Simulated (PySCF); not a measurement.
Geometries of 3 isomers of C7H5F3O, from PySCF, PBE0-D3(BJ)/def2-SVP geometry optimisation, gas phase. One conformer each, no zero-point energy, no frequencies.

Question: Which isomer lies lowest at this level?
A.
```xyz
16
angstrom
F      2.394   -1.752    0.553
C      2.623   -0.448    0.399
F      2.577    0.107    1.610
F      3.840   -0.293   -0.085
O      1.768    0.126   -0.463
C      0.402    0.130   -0.260
C     -0.333    0.732   -1.280
C     -1.719    0.796   -1.183
C     -2.372    0.261   -0.072
C     -1.624   -0.336    0.938
C     -0.233   -0.409    0.858
H      0.201    1.142   -2.139
H     -2.292    1.268   -1.984
H     -3.460    0.311    0.004
H     -2.124   -0.757    1.813
H      0.334   -0.879    1.661
```
B.
```xyz
16
angstrom
F     -0.408    2.797   -0.104
C     -0.033    1.546   -0.253
C     -0.750    0.424   -0.223
C     -2.179    0.180    0.050
F     -2.307   -0.523    1.207
F     -2.735   -0.578   -0.926
C      0.339   -0.667   -0.320
C      1.117   -0.655    1.012
C      1.814    0.481    0.985
C      1.441    1.122   -0.369
O      1.279   -0.028   -1.175
H     -2.759    1.113    0.142
H      0.012   -1.636   -0.714
H      1.034   -1.401    1.802
H      2.458    0.923    1.744
H      2.130    1.856   -0.803
```
C.
```xyz
16
angstrom
O     -3.105    0.332   -0.668
C     -1.801    0.177   -0.380
C     -1.002    1.328   -0.353
C      0.349    1.224   -0.060
C      0.926   -0.022    0.208
C      2.398   -0.122    0.474
F      2.840    0.906    1.207
F      3.112   -0.117   -0.662
F      2.712   -1.247    1.125
C      0.128   -1.165    0.183
C     -1.228   -1.070   -0.109
H     -3.543   -0.526   -0.656
H     -1.466    2.293   -0.560
H      0.968    2.123   -0.031
H      0.570   -2.139    0.400
H     -1.850   -1.970   -0.124
```

Answer: C. That is `Oc1ccc(C(F)(F)F)cc1` (4-(trifluoromethyl)phenol), 2.9 kcal/mol below the next.

```tsv
SMILES	atoms numbered as above	E (Eh)	relative (kcal/mol)	relative (kJ/mol)	dipole (D)
Oc1ccc(C(F)(F)F)cc1	[OH:1][c:2]1[cH:3][cH:4][c:5]([C:6]([F:7])([F:8])[F:9])[cH:10][cH:11]1	-643.38579	0.0	0.0	3.37
FC(F)(F)Oc1ccccc1	[F:1][C:2]([F:3])([F:4])[O:5][c:6]1[cH:7][cH:8][cH:9][cH:10][cH:11]1	-643.38125	2.9	11.9	2.00
FC1=C(C(F)F)[C@@H]2C=C[C@H]1O2	[F:1][C:2]1=[C:3]([CH:4]([F:5])[F:6])[C@@H:7]2[CH:8]=[CH:9][C@H:10]1[O:11]2	-643.26079	78.4	328.2	2.16
```

As drawn, the lowest has an aromatic ring and an O–H bond, which the highest lacks; the highest has a C=C bond outside aromatic rings, which the lowest lacks.

Cost: 3 timed runs behind this (PBE0-D3(BJ)/def2-SVP geometry optimisation; inputs of 16 atoms) took 58 s to 2.7 min of wall time each, on 1 to 2 threads of Intel Xeon 6975P-C or Intel Xeon Platinum 8581C (where recorded). Some hosts were shared with other jobs.
